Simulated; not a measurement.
Results at the PBE0-D4/def2-TZVP geometry: HOMO energy (B3LYP/def2-TZVPP) -6.80 eV; LUMO energy (B3LYP/def2-TZVPP) -0.94 eV; HOMO energy (PBE/def2-TZVPP) -5.90 eV.

Problem. Which molecule gave them?
A. `N=C(O)CCO`
B. `C1=N[SiH2]CS1`
C. `C[SiH2]SC#N`
D. `C#C[SiH2]CC`

Solution. B. The others give `C[SiH2]SC#N`: -7.64, -0.72, -6.68; `N=C(O)CCO`: -7.22, -0.04, -5.79; `C#C[SiH2]CC`: -7.79, -0.24, -6.82.

B3LYP here is the variant with VWN-RPA as its local correlation; programs differ in this.

Wall times of runs on species here: PBE0-D4/def2-TZVP relaxation (4 runs), 20 to 40 s each. They ran on 4 threads of Arm Neoverse V1 or Arm Neoverse V2. Shared hosts; development build.
